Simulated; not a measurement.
A set of 12 reactions (group exchange), with CCSD(T)/CBS values in kJ/mol:

```csv
reaction,ΔE
`CS[SiH](O)F` + `C=COBC` → `CBO[SiH](O)F` + `C=CSC`,-93.3
`O[SiH](S)Cl` + `C=C=C(O)[SiH2]O` → `O[SiH2][SiH](O)S` + `C=C=C(O)Cl`,195.5
`BB1BO1` + `C[CH]1[CH2][AlH]1` → `[BH2][Al]1[CH2][CH]1C` + `B1BO1`,8.2
`C=CCCC` + `COC(C)=O` → `C=CCOC(C)=O` + `CCC`,-4.4
`C[O][In]([F])[Cl]` + `C=C` → `C=[CH][In]([F])[Cl]` + CH₃OH,15.1
`COCBF` + CH₄ → `CBCOC` + H–F,129.8
`[AlH2][SiH2][SiH2][GaH2]` + `FC[SiH3]` → `F[CH]([SiH3])[GaH2]` + `[AlH2][SiH2][SiH3]`,41.2
`F[Si](Cl)(Br)Br` + CH₄ → `C[Si](F)(Cl)Br` + HBr,74.2
`[CH3][GeH]([F])[SiH3]` + `CF` → `F[CH2][GeH]([F])[SiH3]` + CH₄,17.1
`C[BH][AlH][AlH2]` + `CC[SiH3]` → `C[CH]([SiH3])[AlH][AlH2]` + `BC`,-29.6
`C#C[CH](Cl)[SnH3]` + CH₄ → `C[CH](Cl)[SnH3]` + `C#C`,19.3
`B[CH2][GeH2][SeH]` + `[CH3][GeH3]` → `[CH3][GeH2][SeH]` + `B[CH2][GeH3]`,-2.0
```

Calculated with an electronic-structure code (gas phase, PBE0-D4/def2-TZVP geometries, no zero-point term in ΔE). CBS: MP2 limit from def2 TZ/QZ plus the TZ coupled-cluster correction, frozen cores. This one scheme is used for every species. Functionals use def2-TZVPP. B3LYP here is the variant with VWN-RPA as its local correlation; programs differ in this. def2 core potentials past Kr. For Br, Ga, Ge, In, Se, Sn outer-core shells are correlated without core-valence functions, which leaves a few kJ/mol of doubt a bond. Scalar relativity is left out up to krypton. One conformer a species, not always the lowest.

Q: Give the mean, mean absolute and largest difference (level minus CCSD(T)/CBS, kJ/mol) for: PBE-D4, r2SCAN-D4, B3LYP-D4, ωB97X-V, ωB97M-V, PBE, r2SCAN, PBE0, B3LYP, HF/def2-TZVPP, CCSD/def2-TZVPP, HF/def2-QZVPP, MP2/def2-QZVPP, CCSD/CBS(def2). (Estimate.)

A: The calculation gave: 
```
          level  mean  mean absolute  largest
         PBE-D4   0.4            8.4    -27.9
      r2SCAN-D4   1.6            4.7     11.9
       B3LYP-D4   1.4            4.2     11.5
        ωB97X-V   1.2            4.0     10.5
        ωB97M-V   0.8            3.4      8.7
            PBE   0.7            9.0    -27.8
         r2SCAN   1.8            4.8     11.7
           PBE0   1.2            6.2    -16.2
          B3LYP   1.8            5.2     14.2
  HF/def2-TZVPP   4.5            7.1     22.6
CCSD/def2-TZVPP   0.1            2.4     -6.6
  HF/def2-QZVPP   4.5            7.5     22.3
 MP2/def2-QZVPP   0.5            4.1    -10.6
 CCSD/CBS(def2)   0.6            1.5      4.8
```

The largest T1 diagnostic in the set is 0.020, for `[BH2][Al]1[CH2][CH]1C` (customary mark 0.02).

CCSD(T)/CBS is a level of theory with its own doubt, and the functionals carry their triple-zeta basis error, so these figures describe this set and don't rank the functionals.

Wall times of runs on species here (2 to 15 atoms): PBE-D4/def2-TZVPP single point (45 runs), 0.2 to 17 s each on 2 to 4 threads, plus one NVIDIA H100 GPU for one of the runs; wB97X-V/def2-TZVPP single point (45 runs), 0.4 to 27 s each on 2 to 4 threads, plus one NVIDIA H100 GPU for one of the runs; wB97M-V/def2-TZVPP single point (45 runs), 0.55 to 35 s each on 2 to 4 threads, plus one NVIDIA H100 GPU for one of the runs; PBE0-D4/def2-TZVP vibrational analysis (31 runs), 1.2 s to 5.3 min each on 2 to 4 threads. They ran on various AMD EPYC, Arm Neoverse and Intel Xeon processors (where recorded). Some hosts and some GPUs were shared, and the program was a development build.
